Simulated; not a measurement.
CH4BBrO can be A, `COBBr`, or B, `CB(O)Br`.

Isolated molecules relaxed with PBE0-D4/def2-TZVP; ΔE leaves out vibrations. CBS: MP2 limit from def2 TZ/QZ plus the TZ coupled-cluster correction, frozen cores. Functionals use def2-TZVPP. For Br outer-core shells are correlated without core-valence functions, which leaves a few kJ/mol of doubt a bond. Scalar relativity is left out up to krypton. Each species was taken in one conformer, which may not be the lowest.

Q: Which is lower in electronic energy at CCSD(T)/CBS, and by how much? (Best estimate.)

A: Computed: B, by 26.0 kcal/mol.

Q: Give E(B) − E(A) in kcal/mol with B2PLYP, CCSD(T)/def2-TZVPP, r2SCAN-D4, HF/def2-TZVPP, PBE-D4, LDA (SPW92), BLYP-D4. (An estimate is asked.)

A: The calculation gave: B2PLYP -24.9, CCSD(T)/def2-TZVPP -25.4, r2SCAN-D4 -26.7, HF/def2-TZVPP -23.0, PBE-D4 -25.9, LDA (SPW92) -26.8, BLYP-D4 -24.0. None reverses the order clearly.

Q: Does the order hold for the free energy at 298.15 K (harmonic terms from PBE0-D4)? (Best estimate.)

A: the program gave: Yes: G(B) − G(A) = -26.0 kcal/mol, for one conformer each.

Largest T1 diagnostic: 0.011.

From BLYP to BHLYP (50 % exact exchange), in def2-TZVPP and without D4, E(B) − E(A) moves by −1.1 kcal/mol. Leaving LDA and LC-ωPBE aside and taking each functional with its dispersion term where it has one, the values, not all of them listed here, spread over 3.3 kcal/mol, from B97M-V to BLYP-D4. LDA lies −1.2 kcal/mol from PBE without D4.

Wall-clock times of runs on species here (8 atoms): BLYP-D4/def2-TZVPP single point (2 runs), 1 to 1.7 s each; PBE0-D4/def2-TZVPP single point (2 runs), 1.4 to 2.4 s each; PBE0-D4/def2-TZVP relaxation (2 runs), 11 to 20 s each; PBE0-D4/def2-TZVP vibrational analysis (2 runs), 51 to 96 s each. They ran on 2 threads (processor not recorded). The program was a development build.
